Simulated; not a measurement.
Es17+, 82 electrons, occupied as [Hg] 5f2.

Method: Dirac Kohn-Sham, BLYP, spin-unpolarised, spherical densities, finite nucleus; open shells fill j = l - 1/2 first; Fermi nuclear charge, rms radius 5.85 fm (estimated from 0.836 A^(1/3) + 0.57 fm); computed with a radial shooting solver on a logarithmic mesh with Libxc functionals.

Energy parts (eV):
| part | energy |
|---|---|
| total | -922040.70 |
| kinetic | 1179119.15 |
| electron-nucleus | -2397299.76 |
| Hartree | 310765.04 |
| exchange-correlation | -14625.13 |

Orbitals (lengths in bohr, moments of r in powers of bohr; <r^-3> diverges for s and p1/2):
orbital  occ.  eigenvalue (eV)  <r^-3>
1s1/2       2        -138949.5       -
2s1/2       2        -26987.25       -
2p1/2       2        -26141.22       -
2p3/2       4        -20591.27   46290
3s1/2       2        -7230.174       -
3p1/2       2        -6834.647       -
3p3/2       4        -5531.187   11870
3d3/2       4        -4906.049    2127
3d5/2       6        -4653.667    1563
4s1/2       2        -2172.096       -
4p1/2       2        -1988.026       -
4p3/2       4        -1634.648    3273
4d3/2       4        -1343.041   560.5
4d5/2       6        -1279.828   399.6
4f5/2       6        -896.1959   103.4
4f7/2       8        -878.6690   95.82
5s1/2       2        -754.8455       -
5p1/2       2        -678.1260       -
5p3/2       4        -583.1491   887.2
5d3/2       4        -467.9814   136.4
5d5/2       6        -452.7886   96.90
5f5/2       2        -317.6128   19.41
5f7/2       0        -314.3848   18.00
6s1/2       2        -346.8254       -
6p1/2       0        -316.4146       -
6p3/2       0        -287.0503   282.2
7s1/2       0        -204.3020       -

The highest occupied level is 5f5/2 at -317.61 eV. The electron density at the nucleus is 1.121e+07 e/bohr^3.

Run time: the calculation behind this took 0.17 s of wall time on one thread (processor not recorded).
